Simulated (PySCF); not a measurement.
# Ionising TeAt

UHF-CCSD(T); Te cc-pVDZ-PP with ECP28, At cc-pVDZ-PP with ECP60; scalar-relativistic core potentials (PySCF 2.14). Neutral (UHF): doublet (π ↑), Re = 2.818 Å, ωe = 174 cm⁻¹, De = 1.44 eV.

TeAt⁺ (UHF): triplet (π ↑↑), Re = 2.720 Å, ωe = 198 cm⁻¹. The energies at the minima are -528.59535 hartree for TeAt and -528.31034 for TeAt⁺.

Q: Work out the adiabatic ionisation energy, without and with harmonic zero-point energies (1 hartree = 27.2114 eV, 1 eV = 8065.5 cm⁻¹), and the change of the bond length.

A: At UHF-CCSD(T): 0.28501 hartree = 7.756 eV between the minima; the zero-point term (198.0 − 174.0)/2 cm⁻¹ = +0.001 eV makes it 7.757 eV. Re changes by -9.8 pm against the neutral. The electron leaves a π orbital, and the shorter bond of the ion fits an antibonding orbital, or a change in how ionic the bond is.

Correlated steps freeze 8 core orbitals. Correlated levels converge slowly with the basis: in double zeta they bind strong bonds too weakly, by up to about 1 eV, and carry superposition errors of some tenths. Spin–orbit coupling is left out, which matters for elements this heavy, above all for dissociation energies. States were picked by a PBE0 search and need not be the measured ground states.
